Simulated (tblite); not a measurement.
C4H8FOSi (doublet state).
Geometry (GFN2-xTB, Å), atoms numbered from 1 in this order:
```xyz
15
C4H8FOSi angstrom
O     -2.660   -0.251   -0.585
C     -1.711    0.293    0.089
C     -0.672   -0.665    0.851
C      0.428    0.288    0.390
Si     1.978   -0.514   -0.376
F      1.478   -1.541   -1.503
C     -0.513    1.005   -0.597
H     -2.096    0.938    0.907
H     -0.682   -1.628    0.350
H     -0.801   -0.799    1.922
H      0.706    0.963    1.201
H      2.770    0.481   -1.082
H      2.683   -1.328    0.602
H     -0.492    2.092   -0.562
H     -0.420    0.674   -1.629
```

Calculated harmonic vibrations of the isolated species, GFN2-xTB (tblite), most abundant isotopes, no scaling. The method is semi-empirical: single wavenumbers can be off by several per cent or more. Modes of hydrogen on silicon can be 10 to 20 % off. One conformer, not necessarily the lowest. Open shells enter through the occupations alone, without spin polarisation, and single modes of such species can be off by tens of per cent.

Harmonic wavenumbers (cm⁻¹): 40.5, 63.9, 148.7, 197.2, 266.0, 349.0, 430.5, 454.3, 513.3, 556.1, 572.3, 701.8, 744.9, 749.0, 820.1, 832.4, 843.1, 970.7, 985.0, 1024.4, 1054.7, 1061.3, 1095.5, 1164.2, 1171.4, 1208.0, 1241.3, 1251.0, 1345.5, 1451.9, 1460.8, 2340.0, 2350.4, 2650.5, 2958.6, 3005.9, 3017.0, 3020.8, 3030.1.

A = 4303, B = 1271, C = 1186 MHz; mass 119.033 u (most abundant isotopes); point group C1, symmetry number 1; spin multiplicity 2.

Problem. What is the zero-point energy?

Solution. ½Σν̃ = 23571 cm⁻¹ = 281.97 kJ/mol.

Problem. What is S at 273.15 K and 1 bar for an ideal gas of classical rigid rotors and harmonic oscillators?

Solution. Translation 166.64, rotation 117.30, vibration 86.02, spin (R ln 2) 5.76: S = 375.7 J/(mol K).

Problem. And Cp and H(273.15 K) − H(0)?

Solution. Cp = 127.14 J/(mol K), of which vibrations give 93.88 (their classical limit is 39 R = 324.3); H(273.15 K) − H(0) = 21.40 kJ/mol without the zero-point energy, 12.31 from vibrations.

Problem. What must be added to the electronic energy to get the Gibbs energy at 273.15 K and 1 bar?

Solution. ZPE + [H(273.15 K) − H(0)] − T·S = 281.97 + 21.40 − 102.63 = 200.74 kJ/mol.

Problem. How do the functions run with temperature in this model?

Solution. 
| T (K) | S (J/(mol K)) | Cp (J/(mol K)) | H − H(0) (kJ/mol) | G − H(0) (kJ/mol) | ln q(vib) |
| --- | --- | --- | --- | --- | --- |
| 100 | 285.4 | 65.3 | 4.96 | -23.59 | 1.55 |
| 200 | 340.7 | 99.2 | 13.12 | -55.02 | 3.49 |
| 300 | 388.1 | 137.3 | 24.95 | -91.49 | 5.46 |
| 500 | 474.1 | 200.5 | 59.16 | -177.90 | 9.53 |
| 800 | 581.8 | 256.5 | 128.55 | -336.89 | 15.51 |
| 1000 | 641.7 | 279.8 | 182.31 | -459.38 | 19.22 |

q(vib) and H(0) count from the zero-point level.

Hindered rotation and anharmonicity are outside this model. Other conformers, if any are populated, would add a mixing term that is left out. The structure is chiral; the term R ln 2 for an equal mix with its mirror image is left out.

The GFN2-xTB harmonic vibrations run behind this (15 atoms in its input) took 0.45 s (wall time) on one thread of Arm Neoverse V1. The host was shared with other jobs, which can slow a run.
